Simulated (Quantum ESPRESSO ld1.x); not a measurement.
Results of a calculation; reference values are marked as such.
The bromine ion Br2+, configuration [Ar] 3d10 4s2 4p3 (the NIST ground configuration).

Level of theory: Dirac Kohn-Sham, relativistic LDA (MacDonald-Vosko exchange, VWN5 correlation), spin-unpolarised, spherical densities, point nucleus; open shells are shared between the two j in proportion to 2j + 1 (ld1.x of Quantum ESPRESSO 7.5).

Energy parts (hartree):
| part | energy |
|---|---|
| total | -2599.378 |
| kinetic | 2659.492 |
| electron-nucleus | -6251.045 |
| Hartree | 1077.615 |
| exchange-correlation | -85.440 |

Orbitals (lengths in bohr, moments of r in powers of bohr):
| orbital | occ. | eigenvalue (hartree) | <r> |
|---|---|---|---|
| 1s1/2 | 2 | -487.669 | 0.04289 |
| 2s1/2 | 2 | -64.2984 | 0.1898 |
| 2p1/2 | 2 | -58.0988 | 0.1630 |
| 2p3/2 | 4 | -56.3656 | 0.1669 |
| 3s1/2 | 2 | -9.57880 | 0.5530 |
| 3p1/2 | 2 | -7.41140 | 0.5578 |
| 3p3/2 | 4 | -7.16087 | 0.5684 |
| 3d3/2 | 4 | -3.37198 | 0.5869 |
| 3d5/2 | 6 | -3.33197 | 0.5910 |
| 4s1/2 | 2 | -1.54380 | 1.588 |
| 4p1/2 | 1 | -1.06098 | 1.829 |
| 4p3/2 | 2 | -1.03662 | 1.860 |

The highest occupied level is 4p3/2 at -28.208 eV. For comparison, the ionisation energy in NIST's Atomic Spectra Database is 34.87 eV (measured). In exact Kohn-Sham theory the highest level is minus the ionisation energy, but local and semilocal functionals leave it too shallow, through self-interaction and a potential that decays too fast; potentials with the right tail come closer.

Beside tabulated values, note that spin-unpolarised runs miss the spin-polarisation part of the exchange energy of open shells.

The calculation behind this took 1.3 s (wall time) on one thread (processor not recorded).
